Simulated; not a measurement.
All-electron atom: Cs4+ in [Kr] 4d10 5s2 5p3. Calculated with a radial shooting solver on a logarithmic mesh with Libxc functionals: scalar-relativistic Kohn-Sham, RPBE, spin-polarised, spherical densities, finite nucleus; open shells are filled with parallel spins first (spin-orbit coupling, left out, can overturn this in heavy ions); Fermi nuclear charge, rms radius 4.8041 fm.

Normalised radial functions P(r) = r R(r), r in bohr:

r,4p up,4f up
0.001211,0.0020,0.0000
0.001602,0.0033,0.0000
0.002103,0.0053,0.0000
0.002782,0.0087,0.0000
0.003681,0.0142,0.0000
0.00487,0.0230,0.0000
0.006444,0.0371,0.0000
0.008526,0.0592,0.0000
0.01119,0.0918,0.0000
0.01481,0.1411,0.0000
0.01959,0.2101,0.0001
0.02592,0.2989,0.0003
0.0343,0.3990,0.0007
0.04538,0.4849,0.0019
0.05957,0.5092,0.0049
0.07882,0.4098,0.0119
0.1043,0.1354,0.0274
0.138,-0.2823,0.0591
0.1826,-0.6677,0.1181
0.2416,-0.7342,0.2153
0.3171,-0.3042,0.3497
0.4195,0.5054,0.5158
0.5551,1.1966,0.6763
0.7345,1.3216,0.7818
0.9718,0.9234,0.8020
1.276,0.4365,0.7476
1.688,0.1297,0.6319
2.233,0.0222,0.4549
2.955,0.0019,0.2589
3.909,0.0001,0.1102
5.173,0.0000,0.0293

4p up: eigenvalue -204.18 eV, 2 radial nodes at r = 0.115, 0.355 bohr, <r> = 0.739 bohr, 90 % of the charge inside 1.08 bohr. 4f up (empty): eigenvalue -31.415 eV, 0 radial nodes, <r> = 1.40 bohr, 90 % of the charge inside 2.38 bohr.

Run time: the calculation behind this took 0.3 s on one thread (processor not recorded).
